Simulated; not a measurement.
`O[CH2][ZnH]` + `[SH][GaH2]` → `[ZnH][S][GaH2]` + CH₃OH  (ligand exchange at a Zn–C bond)

Computed with an electronic-structure code on PBE0-D4/def2-TZVP structures; ΔE is electronic, products minus reactants. CCSD(T)/CBS adds triple-zeta CCSD(T) − MP2 to the extrapolated MP2 energy (def2 sets, frozen cores). This one scheme is used for every species. For Ga outer-core shells are correlated without core-valence functions, which leaves a few kJ/mol of doubt a bond. Scalar relativity is left out up to krypton. One conformer a species, not always the lowest.

```csv
level,ΔE (kJ/mol)
CCSD(T)/def2-SVP,-155.1
MP2/CBS(def2),-159.6
```

Q: What does CCSD(T)/CBS give? (Best estimate.)

A: Computed: -155.9 kJ/mol. The listed levels differ from it by 0.8, -3.7 kJ/mol.

Largest T1 diagnostic among the species: 0.015.

In def2-TZVPP, CCSD(T) changes the Hartree–Fock value by +21.5 kJ/mol (the triples alone add +1.2 kJ/mol) and MP2 by +17.8 kJ/mol. From BLYP to BHLYP (50 % exact exchange), in def2-TZVPP and without D4, ΔE moves by −22.4 kJ/mol.

Wall times of runs on species here: PBE0-D4/def2-TZVP vibrational analysis (4 runs), 29 to 85 s each. They ran on 2 to 4 threads of Arm Neoverse V1 or Intel Xeon 6975P-C (where recorded). Some shared hosts; development build.
